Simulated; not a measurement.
Species: Hg6+. Configuration: [Xe] 4f14 5d5 6p1 (not the ground configuration).

Method: scalar-relativistic Kohn-Sham, PBEsol, spin-polarised, spherical densities, finite nucleus; open shells are filled with parallel spins first (spin-orbit coupling, left out, can overturn this in heavy ions); Fermi nuclear charge, rms radius 5.4648 fm; computed with a radial shooting solver on a logarithmic mesh with Libxc functionals.

Energy parts (hartree):
total: -19602.0371
kinetic: 21990.4662
electron-nucleus: -48572.0719
Hartree: 7341.2533
exchange-correlation: -361.6847

Orbitals (lengths in bohr, moments of r in powers of bohr; r(max) is where P^2 peaks):
\begin{tabular}{lrrrrr}
orbital & occ. & eigenvalue (hartree) & <1/r> & <r^4> & r(max) \\ \hline
1s up & 1 & -3057.629 & 97.49 & 3.999e-07 & 0.01023 \\
1s down & 1 & -3057.628 & 97.49 & 3.999e-07 & 0.01023 \\
2s up & 1 & -544.8821 & 22.88 & 0.00005830 & 0.05917 \\
2s down & 1 & -544.8614 & 22.88 & 0.00005830 & 0.05917 \\
2p up & 3 & -470.5867 & 20.28 & 0.00004762 & 0.04907 \\
2p down & 3 & -470.5691 & 20.28 & 0.00004762 & 0.04907 \\
3s up & 1 & -131.9630 & 8.482 & 0.002103 & 0.1668 \\
3s down & 1 & -131.9534 & 8.482 & 0.002102 & 0.1668 \\
3p up & 3 & -110.4865 & 7.719 & 0.002321 & 0.1664 \\
3p down & 3 & -110.4761 & 7.719 & 0.002320 & 0.1664 \\
3d up & 5 & -87.83832 & 7.260 & 0.001782 & 0.1355 \\
3d down & 5 & -87.82240 & 7.259 & 0.001782 & 0.1355 \\
4s up & 1 & -31.71948 & 3.643 & 0.04670 & 0.3757 \\
4s down & 1 & -31.69847 & 3.643 & 0.04668 & 0.3758 \\
4p up & 3 & -24.67195 & 3.285 & 0.06253 & 0.3958 \\
4p down & 3 & -24.65158 & 3.285 & 0.06241 & 0.3958 \\
4d up & 5 & -16.29914 & 2.948 & 0.08561 & 0.4026 \\
4d down & 5 & -16.27515 & 2.949 & 0.08508 & 0.4027 \\
5s up & 1 & -7.78243 & 1.525 & 1.113 & 0.8249 \\
5s down & 1 & -7.64575 & 1.539 & 1.086 & 0.8208 \\
4f up & 7 & -7.01116 & 2.538 & 0.1546 & 0.3660 \\
4f down & 7 & -6.97868 & 2.545 & 0.1496 & 0.3659 \\
5p up & 3 & -5.82893 & 1.321 & 1.862 & 0.9189 \\
5p down & 3 & -5.66469 & 1.334 & 1.822 & 0.9131 \\
5d up & 5 & -3.53624 & 1.043 & 4.630 & 1.096 \\
5d down & 0 & -3.34723 & 1.049 & 4.663 & 1.088 \\
6p up & 1 & -2.21760 & 0.5979 & 38.15 & 2.064 \\
6p down & 0 & -2.07514 & 0.5878 & 40.06 & 2.080 \\
\end{tabular}

The highest occupied level is 6p up at -60.344 eV. The configuration is held as typed, so some empty levels lie below it. The spin density at the nucleus is -41.04 e/bohr^3 (1s -1.25, 2s -4.83, 3s 0.08, 4s 4.88, 5s -39.92). The electron density at the nucleus is 2.497e+06 e/bohr^3 (large components only). Summed over all electrons, <r^2> = 30.98 bohr^2, which gives a Langevin (diamagnetic) susceptibility term of -24.5 x 10^-6 cm^3/mol. The density falls to 0.001 e/bohr^3 at r = 3.32 bohr.

Run time: the calculation behind this took 0.5 s of wall time on one thread (processor not recorded).
